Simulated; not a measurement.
Results of a calculation; reference values are marked as such.
All-electron atom: U IV in [Rn] 5f3. Code: a radial shooting solver on a logarithmic mesh with Libxc functionals. Model: scalar-relativistic Kohn-Sham, SCAN, spin-polarised, spherical densities, finite nucleus; open shells are filled with parallel spins first (spin-orbit coupling, left out, can overturn this in heavy ions); meta-GGA in the generalised Kohn-Sham scheme; Fermi nuclear charge, rms radius 5.8571 fm.

Normalised radial functions P(r) = r R(r), r in bohr:

r           5d up    5f up
0.001318   0.0001   0.0000
0.001522   0.0001   0.0000
0.001772   0.0001   0.0000
0.002047   0.0002   0.0000
0.002364   0.0003   0.0000
0.002752   0.0004   0.0000
0.003178   0.0005   0.0000
0.00367    0.0008   0.0000
0.004273   0.0012   0.0000
0.004934   0.0017   0.0000
0.005699   0.0025   0.0000
0.006634   0.0038   0.0000
0.007662   0.0054   0.0000
0.008849   0.0079   0.0001
0.0103     0.0115   0.0001
0.0119     0.0165   0.0002
0.01374    0.0235   0.0004
0.01599    0.0338   0.0006
0.01847    0.0474   0.0010
0.02133    0.0656   0.0017
0.02483    0.0913   0.0029
0.02868    0.1229   0.0046
0.03312    0.1627   0.0074
0.03856    0.2139   0.0120
0.04453    0.2703   0.0187
0.05143    0.3317   0.0286
0.05987    0.3963   0.0440
0.06915    0.4486   0.0648
0.07986    0.4800   0.0930
0.09297    0.4751   0.1325
0.1074     0.4198   0.1794
0.124      0.3053   0.2344
0.1444     0.1190   0.2979
0.1667    -0.1058   0.3572
0.1925    -0.3452   0.4063
0.2241    -0.5618   0.4342
0.2589    -0.6786   0.4256
0.2989    -0.6631   0.3731
0.348     -0.4803   0.2640
0.4019    -0.1645   0.1117
0.4642     0.2409  -0.0792
0.5404     0.6736  -0.2995
0.6241     1.0076  -0.5046
0.7207     1.2056  -0.6823
0.839      1.2334  -0.8142
0.969      1.1121  -0.8824
1.119      0.9000  -0.8919
1.303      0.6430  -0.8441
1.505      0.4172  -0.7586
1.738      0.2415  -0.6478
2.023      0.1192  -0.5189
2.336      0.0527  -0.3971
2.698      0.0208  -0.2845
3.141      0.0063  -0.1856
3.627      0.0017  -0.1139
4.189      0.0003  -0.0634
4.877      0.0000  -0.0302
5.632      0.0000  -0.0131

5d up: eigenvalue -123.57 eV, 2 radial nodes at r = 0.156, 0.427 bohr, <r> = 0.883 bohr, 90 % of the charge inside 1.29 bohr. 5f up: eigenvalue -26.364 eV, 1 radial node at r = 0.438 bohr, <r> = 1.40 bohr, 90 % of the charge inside 2.24 bohr.

Empty levels of this run are not shown, since the potential may be unsettled where no density lies.

Run time: the calculation behind this took 0.37 s (wall time) on one thread (processor not recorded).
